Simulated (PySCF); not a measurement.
Spinor energies of Np⁶¹⁺ (neptunium, charge +61)

Start: [Ar] 3d10 4s2 4p2; 4p1/2 filled at m_j = -1/2, +1/2. Calculated with PySCF 2.14 in an uncontracted even-tempered set (16 s from 11 bohr⁻², ratio 2.8; 14 p from 14 bohr⁻², ratio 2.8; 8 d from 25 bohr⁻², ratio 2.8; 4 f from 58 bohr⁻², ratio 3): generalised Hartree-Fock with the X2C-1e Hamiltonian and a Gaussian nucleus; one run each with spin-orbit coupling (SO) switched off, then screened by Boettger's factors.

```tsv
spinor shell	electrons	ε, spin-free (eV)	ε, screened SO (eV)	weight of nominal j (screened SO)	rms radius, screened SO (bohr)
1s1/2	2	-123174.2	-123077.2	1.000	0.0150
2s1/2	2	-26289.2	-26253.6	1.000	0.0608
2p1/2	2	-22458.2	-25450.3	1.000	0.0508
2p3/2	4	-22458.2	-21389.5	1.000	0.0605
3s1/2	2	-9299.6	-9283.8	1.000	0.154
3p1/2	2	-8212.3	-8935.5	1.000	0.145
3p3/2	4	-8212.3	-7939.3	1.000	0.163
3d3/2	4	-7299.4	-7411.7	1.000	0.140
3d5/2	6	-7299.4	-7208.2	1.000	0.145
4s1/2	2	-4482.0	-4476.6	1.000	0.318
4p1/2	2	-4111.8	-4341.9	1.000	0.307
```

```csv
quantity,spin-free,screened SO
E (hartree),-25589.01194,-25693.16222
M_J,0,0
⟨J²⟩,2.000,0.000
⟨L²⟩,2.000,1.446
⟨S²⟩,2.000,1.446
```

Breit and QED terms are absent; they matter most for the inner s and p1/2 levels.

Densities and radii are taken from the X2C orbitals without a picture-change correction, which distorts them close to the nucleus.

Without spin-orbit coupling the j labels of p, d and f shells carry no meaning; the spin-free column gives the mean over the occupied spinors of each nl shell.

Timing: of two timed runs behind this, the shorter needed 4.9 s of wall time and the longer 10 s, on one thread of Intel Xeon 6975P-C. The hosts were shared with other jobs. Work shared with other runs, such as the integrals, isn't counted.
